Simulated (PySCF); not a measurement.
Cards and structures have been mixed up. Pair them.

Structures:
1. `F/C=C\Cl`
2. `C=C/C=C/C=O`
3. `C=CO[Si@@H](Cl)CCCl`
4. `N#C[C@@H]1OC[C@]1(F)C#N`
5. `C[C@]1(F)CCS(=O)(=O)O1`

Card P (geometry GFN2-xTB):
- Rotational constants A, B, C: 2.085, 1.717, 1.228 GHz
- Static isotropic polarisability (PBE0/def2-SVPD): 65.2 au
- Lowest triplet excitation (Tamm–Dancoff) (TDA PBE0/def2-SVPD): 5.85 eV
- Point group: C1
- Strongest line among the 8 lowest singlet transitions (TDDFT PBE0/def2-SVPD): S6 at 7.63 eV (162 nm, f = 0.014)
- Lowest singlet excitation (TDDFT PBE0/def2-SVPD): 6.34 eV (196 nm, f = 0.003)
- Dipole moment (PBE0/def2-SVPD): 4.62 D

Card Q (geometry GFN2-xTB):
* Rotational constants A, B, C: 2.526, 0.495, 0.429 GHz
* Static isotropic polarisability (PBE0/def2-SVPD): 104.0 au
* Isotropic shieldings of nuclei other than C and H, by class (GIAO PBE0/pcSseg-1): 200 (1 O), 364 (1 Si), 822 (1 Cl), 916 (1 Cl) ppm
* Dipole moment (PBE0/def2-SVPD): 2.15 D
* Lowest triplet excitation (Tamm–Dancoff) (TDA PBE0/def2-SVPD): 4.40 eV
* Lowest singlet excitation (TDDFT PBE0/def2-SVPD): 6.49 eV (191 nm, f = 0.040)

Card R (geometry GFN2-xTB):
- Rotational constants A, B, C: 29.519, 1.353, 1.294 GHz
- Static isotropic polarisability (CAM-B3LYP/def2-SVPD): 75.0 au
- Lowest singlet excitation (TDDFT CAM-B3LYP/def2-SVPD): 3.69 eV (336 nm, f = 0.000)
- Lowest triplet excitation (Tamm–Dancoff) (TDA CAM-B3LYP/def2-SVPD): 2.79 eV
- Dipole moment (CAM-B3LYP/def2-SVPD): 4.35 D

Card S (geometry GFN2-xTB):
* Rotational constants A, B, C: 16.761, 3.680, 3.017 GHz
* Static isotropic polarisability (CAM-B3LYP/def2-SVPD): 40.3 au
* Core binding energies (ΔSCF SCAN, pcX-2 on the ionised atom, pcseg-1 elsewhere, spin-free X2C, 2p3/2 from a spin–orbit splitting computed afterwards within the 2p shell): Cl2p3/2 206.8, C1s 292.4, C1s 293.3, F1s 693.6, Cl1s 2829.4 eV
* Dipole moment (CAM-B3LYP/def2-SVPD): 2.22 D
* Point group: Cs
* Lowest singlet excitation (TDDFT CAM-B3LYP/def2-SVPD): 6.43 eV (193 nm, f = 0.000)
* Lowest triplet excitation (Tamm–Dancoff) (TDA CAM-B3LYP/def2-SVPD): 4.26 eV

Card T (geometry GFN2-xTB):
- Rotational constants A, B, C: 2.658, 1.144, 1.124 GHz
- Static isotropic polarisability (PBE0/def2-SVPD): 74.0 au
- Lowest triplet excitation (Tamm–Dancoff) (TDA PBE0/def2-SVPD): 7.57 eV
- Strongest line among the 6 lowest singlet transitions (TDDFT PBE0/def2-SVPD): S3 at 8.55 eV (145 nm, f = 0.034)
- Lowest singlet excitation (TDDFT PBE0/def2-SVPD): 8.04 eV (154 nm, f = 0.001)
- HOMO energy (PBE0/def2-SVPD): -9.03 eV
- Isotropic shieldings of nuclei other than C and H, by class (GIAO PBE0/pcSseg-1): 84 (1 O), 87 (1 O), 89 (1 O), 286 (1 F), 150 (1 S) ppm

All species are isolated and taken at one optimised geometry, non-relativistic unless stated; the electronic structure was computed with PySCF and density fitting. NMR classes are plain means over equivalent atoms (diastereotopic ones count apart unless rotation or inversion swaps them), as if these changed places fast.

Question: Which card belongs to which structure?

Answer: P = 4, Q = 3, R = 2, S = 1, T = 5. What ties each card to its structure:
- 1 (card S), C2H2ClF, monoisotopic mass 80.0 u, 4 heavy atoms: core lines of C, Cl and F; an asymmetric top with C = 3.017 GHz, the highest such constant on the cards; polarisability 40.3 au for 40 electrons; dipole 2.22 D.
- 2 (card R), C5H6O, monoisotopic mass 82.0 u, 6 heavy atoms: an asymmetric top with C = 1.294 GHz; polarisability 75.0 au for 44 electrons; dipole 4.35 D.
- 3 (card Q), C4H8Cl2OSi, monoisotopic mass 170.0 u, 8 heavy atoms: an asymmetric top with C = 0.429 GHz, the lowest such constant on the cards; polarisability 104.0 au for 88 electrons; dipole 2.15 D.
- 4 (card P), C5H3FN2O, monoisotopic mass 126.0 u, 9 heavy atoms: an asymmetric top with C = 1.228 GHz; polarisability 65.2 au for 64 electrons; dipole 4.62 D.
- 5 (card T), C4H7FO3S, monoisotopic mass 154.0 u, 9 heavy atoms: an asymmetric top with C = 1.124 GHz; polarisability 74.0 au for 80 electrons.

Time and hardware: 8 timed runs behind this (inputs of 6 to 16 atoms) took 6.4 s to 2.1 min of wall time each (median 37 s), on one thread of Arm Neoverse V1 (where recorded). For example: TDDFT CAM-B3LYP/def2-SVPD (2 runs, 6 to 12 atoms), 6.4 to 24 s each; PBE0/pcSseg-1 NMR shielding (2 runs, 16 atoms), 31 to 64 s each; TDDFT PBE0/def2-SVPD (3 runs, 12 to 16 atoms), 43 s to 2.1 min each. The times give a sense of scale, and aren't a controlled comparison. Some hosts were shared with other jobs, which can slow a run.
